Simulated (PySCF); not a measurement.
CF3O2S (SMILES O=[S](=O)C(F)(F)F), doublet (typed; the unrestricted solution is spin-contaminated), geometry from GFN2-xTB; HF/STO-3G run with PySCF.

Starting point, a job that works:

Input for PySCF:
```python
from pyscf import gto, scf

mol = gto.M(
    atom='''
O     1.367582   -1.429716    0.045122
S     1.110873   -0.065506   -0.335702
O     1.645659    0.981520    0.494802
C    -0.927084    0.110382   -0.018583
F    -1.170595   -0.099729    1.258641
F    -1.310479    1.327122   -0.367636
F    -1.554191   -0.786130   -0.761744
''',
    basis='sto-3g',
    charge=0,
    spin=1,
    verbose=5,
)

mf = scf.UHF(mol)
mf.kernel()
mf.analyze()
```

It converges to -872.06309 Eh.

Edit:
```diff
     spin=1,
+    max_memory=4,
 )
```

Problem. Predict the outcome of the edited job.

Solution. max_memory was typed in GB, but PySCF reads MB. The program accepts it and gives the same energy as the correct input, -872.06309 Eh, so here the slip does no harm.

Edit:
```diff
     atom='''
-O     1.367582   -1.429716    0.045122
-S     1.110873   -0.065506   -0.335702
-O     1.645659    0.981520    0.494802
-C    -0.927084    0.110382   -0.018583
-F    -1.170595   -0.099729    1.258641
-F    -1.310479    1.327122   -0.367636
-F    -1.554191   -0.786130   -0.761744
+O     1.36758155   -1.42971649    0.04512184
+S     1.11087261   -0.06550588   -0.33570225
+O     1.64565921    0.98151974    0.49480224
+C    -0.92708388    0.11038233   -0.01858333
+Ff    -1.17059469   -0.09972883    1.25864059
+F    -1.31047891    1.32712247   -0.36763597
+F    -1.55419135   -0.78612986   -0.76174425
 ''',
```

Problem. What happens when this is run?

Solution. The element symbol of atom 5 was typed as Ff. The program stops before any SCF cycle: `RuntimeError: Unsupported atom symbol FF`.

Edit:
```diff
 ''',
-    basis='sto-3g',
+    basis='stoo-3g',
     charge=0,
```

Problem. What does the program do after this edit?

Solution. The basis name is misspelt as stoo-3g. The program stops before any SCF cycle: `pyscf.lib.exceptions.BasisNotFoundError: stoo-3g`.

Edit:
```diff
     charge=0,
-    spin=1,
+    spin=2,
 )
```

Problem. What does the program do after this edit?

Solution. spin was given the multiplicity 2S+1, but PySCF reads 2S. The program stops before any SCF cycle: `RuntimeError: Electron number 65 and spin 2 are not consistent`.
